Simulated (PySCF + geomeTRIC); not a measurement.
Species: C2H8OSi, SMILES `C[SiH](C)O` (C–Si–O–H torsion 68°) (charge 0, multiplicity 1).

Question: Give a relaxed geometry from r2SCAN-D4/def2-TZVP (PySCF + geomeTRIC).

Answer: This is not unique; one that fits is the end point of this relaxation, one of several conformers (outside a Z-matrix the atoms follow the SMILES, hydrogens last).
Bond lengths (Å): C1–Si2 1.867, C1–H5 1.094, C1–H6 1.094, C1–H7 1.093, Si2–C3 1.857, Si2–O4 1.658, Si2–H8 1.494, C3–H9 1.093, C3–H10 1.093, C3–H11 1.092, O4–H12 0.960. Bond angles (°): Si2–C1–H5 111.7, Si2–C1–H6 110.8, Si2–C1–H7 111.0, H5–C1–H6 107.4, H5–C1–H7 107.9, H6–C1–H7 107.9, C1–Si2–C3 111.6, C1–Si2–O4 111.5, C1–Si2–H8 108.2, C3–Si2–O4 105.5, C3–Si2–H8 110.4, O4–Si2–H8 109.6, Si2–C3–H9 111.2, Si2–C3–H10 110.6, Si2–C3–H11 111.0, H9–C3–H10 108.0, H9–C3–H11 108.1, H10–C3–H11 107.9, Si2–O4–H12 117.3.
